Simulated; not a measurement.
Species: Cm+. Configuration: [Rn] 5f7 7s2. Method: Dirac Kohn-Sham, PBE, spin-unpolarised, spherical densities, point nucleus; open shells fill j = l - 1/2 first; computed with a radial shooting solver on a logarithmic mesh with Libxc functionals.

Unscreened Slater integrals over Kohn-Sham orbitals (cm^-1). Large and small components are both included. Empty in this configuration: 6d3/2.

F0(7s1/2,7s1/2): 56754
F0(7s1/2,5f7/2): 71342
G3(7s1/2,5f7/2): 4573.4
F0(7s1/2,5f5/2): 71543
G3(7s1/2,5f5/2): 4281.1
F0(7s1/2,6p3/2): 68814
G1(7s1/2,6p3/2): 8619.0
F0(7s1/2,6d3/2): 62850
G2(7s1/2,6d3/2): 23699
F0(5f7/2,5f7/2): 161150
F2(5f7/2,5f7/2): 79052
F4(5f7/2,5f7/2): 51261
F6(5f7/2,5f7/2): 37505
F0(5f7/2,5f5/2): 163510
F2(5f7/2,5f5/2): 80307
F4(5f7/2,5f5/2): 52115
G2(5f7/2,5f5/2): 80198
G4(5f7/2,5f5/2): 52058
G6(5f7/2,5f5/2): 38107
F0(5f7/2,6p3/2): 127750
F2(5f7/2,6p3/2): 55991
G2(5f7/2,6p3/2): 36974
G4(5f7/2,6p3/2): 27173
F0(5f7/2,6d3/2): 92803
F2(5f7/2,6d3/2): 30383
G3(5f7/2,6d3/2): 13689
G5(5f7/2,6d3/2): 10182
F0(5f5/2,5f5/2): 165960
F2(5f5/2,5f5/2): 81676
F4(5f5/2,5f5/2): 53062
F0(5f5/2,6p3/2): 128820
F2(5f5/2,6p3/2): 55581
G2(5f5/2,6p3/2): 35548
G4(5f5/2,6p3/2): 26305
F0(5f5/2,6d3/2): 93219
F2(5f5/2,6d3/2): 29698
G1(5f5/2,6d3/2): 17448
G3(5f5/2,6d3/2): 12838
F0(6p3/2,6p3/2): 113180
F2(6p3/2,6p3/2): 61786
F0(6p3/2,6d3/2): 87627
F2(6p3/2,6d3/2): 41544
G1(6p3/2,6d3/2): 47044
G3(6p3/2,6d3/2): 29167
F0(6d3/2,6d3/2): 74537
F2(6d3/2,6d3/2): 38787

Run time: the run behind this took 0.31 s of wall time on one thread (processor not recorded).
